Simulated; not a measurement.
Species: the niobium ion Nb3+. Configuration: [Kr] 4d2.

All-electron calculation, Dirac Kohn-Sham, LDA (Slater exchange, Perdew-Zunger correlation), spin-unpolarised, spherical densities, finite nucleus; open shells fill j = l - 1/2 first; Fermi nuclear charge, rms radius 4.324 fm. Program: a radial shooting solver on a logarithmic mesh with Libxc functionals.

Energy parts (eV):
part                       energy
total                 -103792.648
kinetic                107409.761
electron-nucleus      -249595.057
Hartree                 41490.624
exchange-correlation    -3097.975

Orbitals (lengths in bohr, moments of r in powers of bohr):
orbital,occ.,eigenvalue (eV),<r>,<1/r>,<r^2>
1s1/2,2,-18803.94,0.03613,42.35,0.001761
2s1/2,2,-2657.529,0.1579,9.613,0.02945
2p1/2,2,-2443.244,0.1347,9.596,0.02227
2p3/2,4,-2347.634,0.1392,9.159,0.02364
3s1/2,2,-468.9264,0.4438,3.270,0.2260
3p1/2,2,-388.1970,0.4391,3.171,0.2248
3p3/2,4,-372.6835,0.4497,3.065,0.2356
3d3/2,4,-229.5575,0.4311,2.872,0.2243
3d5/2,6,-226.6654,0.4346,2.845,0.2278
4s1/2,2,-88.9211,1.146,1.193,1.487
4p1/2,2,-66.1881,1.253,1.077,1.794
4p3/2,4,-63.9576,1.282,1.047,1.877
4d3/2,2,-30.8853,1.708,0.7692,3.416
4d5/2,0,-30.6496,1.719,0.7632,3.463
5s1/2,0,-25.7100,2.772,0.4726,8.589
5p1/2,0,-20.1324,3.166,0.4135,11.24
5p3/2,0,-19.7498,3.220,0.4061,11.62

The highest occupied level is 4d3/2 at -30.885 eV. Summed over all electrons, <r^2> = 25.21 bohr^2, which gives a Langevin (diamagnetic) susceptibility term of -20 x 10^-6 cm^3/mol. For comparison, the ionisation energy in NIST's Atomic Spectra Database is 37.61 eV (measured). In exact Kohn-Sham theory the highest level is minus the ionisation energy, but local and semilocal functionals leave it too shallow, through self-interaction and a potential that decays too fast; potentials with the right tail come closer. The density falls to 0.001 e/bohr^3 at r = 3.29 bohr. The electron density at the nucleus is 8.212e+04 e/bohr^3.

Beside tabulated values, note that spin-unpolarised runs miss the spin-polarisation part of the exchange energy of open shells.

The run behind this needed 0.15 s on one thread (processor not recorded).
